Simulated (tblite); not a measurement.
Level: GFN2-xTB in tblite, geometry and Hessian alike; calculated harmonic values, unscaled, isolated species. Errors from tens to a few hundred cm⁻¹ against measured bands are possible. Modes of hydrogen on silicon can be 10 to 20 % off. One conformer each. Thermal functions are those of the rigid rotor and harmonic oscillator, without mixing of conformers.

Question: Order these by their heat capacity Cp at 298.15 K, highest first (J/(mol K)).
A. `COCC1=CC=C[C@]1(C)F`
B. `N#CC[SiH]1C[SiH2]C1`
C. `CS[SiH2]N[SiH3]`
D. `[SiH3]N[SiH2]SC1CC1`
E. `N#C[C@H]1CCCC2(CCCC2)C1`
F. `[SiH3]Nc1cc2sccc2s1`

Answer: E (191.9), F (178.1), D (175.6), A (171.0), B (158.2), C (148.6).

```tsv
SMILES	atoms	mass (u)	symmetry number	modes under 300 cm⁻¹	ZPE (kJ/mol)	S translation (J/(mol K))	S rotation	S vibration	S	Cp
N#C[C@H]1CCCC2(CCCC2)C1	29	163.14	1	7	679.0	172.4	127.3	128.6	428.3	191.9
[SiH3]Nc1cc2sccc2s1	17	184.98	1	6	285.0	174.0	128.8	122.2	424.9	178.1
[SiH3]N[SiH2]SC1CC1	18	149.02	1	8	337.6	171.3	124.2	160.4	455.8	175.6
COCC1=CC=C[C@]1(C)F	21	142.08	1	9	444.0	170.7	123.9	126.4	420.9	171.0
N#CC[SiH]1C[SiH2]C1	16	127.03	1	5	297.1	169.3	121.0	117.3	407.5	158.2
CS[SiH2]N[SiH3]	14	123.00	1	7	247.8	168.9	117.8	133.7	420.4	148.6
```

Entropies and Cp are for 298.15 K and 1 bar.

Run times: 6 timed runs behind this (GFN2-xTB harmonic vibrations; inputs of 14 to 29 atoms) took 0.45 to 3.1 s of wall time each (median 0.87 s), on 1 to 2 threads of various Arm Neoverse and Intel Xeon processors. The hosts were shared with other jobs, which can slow a run.
